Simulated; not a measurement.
cis-OsMe2(PF3)4 (C₂H₆F₁₂OsP₄): single points at one geometry.

```yaml
crystal:
  periodic: [false, false, false]
  atoms:
    - {symbol: C, position_ang: [-0.065276, 0.180913, 2.118792]}
    - {symbol: C, position_ang: [2.115735, -0.216425, -0.053309]}
    - {symbol: F, position_ang: [-0.444833, 1.019370, -3.263954]}
    - {symbol: F, position_ang: [-0.850463, -1.337311, -3.064017]}
    - {symbol: F, position_ang: [1.391821, -0.500821, -3.051699]}
    - {symbol: F, position_ang: [-3.276790, -0.954427, -0.488333]}
    - {symbol: F, position_ang: [-3.034830, 1.405996, -0.846409]}
    - {symbol: F, position_ang: [-3.053422, 0.525786, 1.379161]}
    - {symbol: F, position_ang: [1.061142, 2.918815, -1.257800]}
    - {symbol: F, position_ang: [1.511208, 2.595406, 1.068533]}
    - {symbol: F, position_ang: [-0.676224, 3.270129, 0.376407]}
    - {symbol: F, position_ang: [0.323189, -3.262581, -0.732629]}
    - {symbol: F, position_ang: [-1.317503, -2.913411, 0.999253]}
    - {symbol: F, position_ang: [1.010949, -2.640008, 1.471763]}
    - {symbol: Os, position_ang: [-0.101809, 0.002210, -0.102520]}
    - {symbol: P, position_ang: [0.000346, -0.200503, -2.341862]}
    - {symbol: P, position_ang: [-2.338024, 0.241061, -0.012753]}
    - {symbol: P, position_ang: [0.421270, 2.188478, -0.003011]}
    - {symbol: P, position_ang: [-0.045022, -2.194476, 0.381811]}
    - {symbol: H, position_ang: [-0.663678, -0.600470, 2.613263]}
    - {symbol: H, position_ang: [-0.485847, 1.137636, 2.465810]}
    - {symbol: H, position_ang: [0.970148, 0.105565, 2.480223]}
    - {symbol: H, position_ang: [2.448746, -1.171420, -0.488783]}
    - {symbol: H, position_ang: [2.470693, -0.166235, 0.985875]}
    - {symbol: H, position_ang: [2.628492, 0.566721, -0.633821]}
basis:
  gaussian: {orbitals: def2-SVP, initial_orbitals: start.molden}
hamiltonian: {xc: pbe}
correlation: {method: rpa}
scf: {omitted_lower_state_checks: [starts]}
```

The file start.molden holds the orbitals of an earlier run on this structure, at another level or in another basis.

```sh
$ dft run in.yaml --threads 2 --pin off --events-out ev --progress --plain --max-ram 32768MiB --backend cuda --devices 0, --max-vram 18GiB
```

It prints (some lines left out):

```
Functional definition: PBE
3074 factors; integrals over basis functions are off by at most 1.3e-3 eV
mean field evaluation 1: about -74321.0008 eV, gradient 4.3e1 eV
mean field evaluation 2: about -74322.6814 eV, gradient 1.7e0 eV
mean field evaluation 4: about -74322.6961 eV, gradient 9.2e-2 eV
mean field evaluation 8: about -74322.6961 eV, gradient 1.4e-6 eV
mean field -74322.69608586 eV, -2731.3087034227 hartree, gradient 1.4e-6 eV, S^2 0.000000; 0 other end points of the search recorded, 0 dependent functions left out
34 core orbitals not correlated: weight in the atoms' cores, before any rotation towards them, 1.000 or more for the frozen orbitals, at most 0.000 for the correlated occupied ones
reference -74122.82075828 eV, -2723.9634206143 hartree; 67, 67 occupied and 229, 229 virtual orbitals, 3074 factors
Total energy: -74260.07013489 eV, -2729.0072421739 hartree
Checks for a lower state left out: starts
```

Hardware: 2 threads of AMD EPYC 7R13 on a shared host and a share (18 GiB) of an NVIDIA H100 80GB HBM3. Wall time 9.5 s, peak host memory 1.6 GiB.

First input, but with `correlation: {method: mp2}`, `output: {orbitals: {seedname: orbitals}}` and without the key `hamiltonian` (abridged; 7 s):

```
Functional definition: HF
mean field -74129.21588046 eV, -2724.1984370196 hartree, gradient 1.9e-6 eV, S^2 0.000000
34 core orbitals not correlated: weight in the atoms' cores, before any rotation towards them, 1.000 or more for the frozen orbitals, at most 0.000 for the correlated occupied ones
second order -95.94933786 eV of doubles, -0.00000000 eV of singles
Total energy: -74225.16521831 eV, -2727.7245101491 hartree
Checks for a lower state left out: starts
```

First input, but with `hamiltonian: {xc: pbe, dispersion: d4}`, `output: {orbitals: {seedname: orbitals}}` and without the key `correlation` (abridged; 3.1 s):

```
Functional definition: PBE
mean field -74322.69622428 eV, -2731.3087085095 hartree, gradient 8.8e-5 eV, S^2 0.000000
Total energy: -74323.95715611 eV, -2731.3550468994 hartree
Checks for a lower state left out: starts
```

Geometry: r2SCAN-D4/def2-SVP.

In the def2 sets Os takes a core potential; there is no spin–orbit coupling. Correlated methods freeze 34 core orbitals; core or outer-core shells of Os are correlated, in sets that lack core-valence functions.
